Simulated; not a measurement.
Reactions of C2H6FNSi (`C=C(F)[SiH2]N`).

Isolated molecules relaxed with PBE0-D4/def2-TZVP; ΔE leaves out vibrations. CBS: MP2 limit from def2 TZ/QZ plus the TZ coupled-cluster correction, frozen cores. This one scheme is used for every species, atoms too. No spin–orbit coupling; open shells (•) take unrestricted orbitals. Spin–orbit coupling would lower the free atoms: a little for C, F, Si. For Se outer-core shells are correlated without core-valence functions, so the limit isn't a true one: a few kJ/mol of doubt a bond, and 10 to 20 or more in all where bonds break to atoms. Scalar relativity is left out up to krypton. Each species was taken in one conformer, which may not be the lowest. Close contacts that the SMILES don't draw, and that count in the energies: Si···N 2.29 Å in `FC1NC[SiH2]1`; Al···F 2.08 Å in `C=C(F)[SiH2][O][AlH2]`.

```csv
reaction,MP2/CBS(def2) (eV),CCSD(T)/CBS(def2) (eV)
`C=C(F)[SiH2]N` → `FC1NC[SiH2]1`,1.22,1.25
`C=C(F)[SiH2]N` + H₂Se → `C=C(F)[SiH2][SeH]` + NH₃,-0.18,-0.14
`C=C(F)[SiH2]N` + `OCO` → `N[SiH2]OCO` + `C=CF`,-1.07,-1.05
`C=C(F)[SiH2]N` + `[SiH3]S` → `C=C(F)S[SiH3]` + `N[SiH3]`,0.45,0.49
`C=C(F)[SiH2]N` + H₂ → `C=C[SiH2]N` + H–F,-1.07,-1.01
`C=C(F)[SiH2]N` + HCl → `C=C(F)[SiH2]Cl` + NH₃,-0.49,-0.46
`C=C(F)[SiH2]N` → 2 C• + F• + 6 H• + N• + Si•,43.07,42.41
`C=C(F)[SiH2]N` + `[OH][AlH2]` → `C=C(F)[SiH2][O][AlH2]` + NH₃,-0.85,-0.88
```

Largest T1 diagnostic: 0.013, for `C=C(F)[SiH2][O][AlH2]`.

Wall times of runs on species here (2 to 12 atoms): PBE0-D4/def2-TZVP relaxation (18 runs), 0.15 to 73 s each; PBE0-D4/def2-TZVP vibrational analysis (10 runs), 0.15 s to 5.3 min each. They ran on 2 to 4 threads of various AMD EPYC and Arm Neoverse processors (where recorded). Some hosts were shared, so the times are rough. The program was a development build.
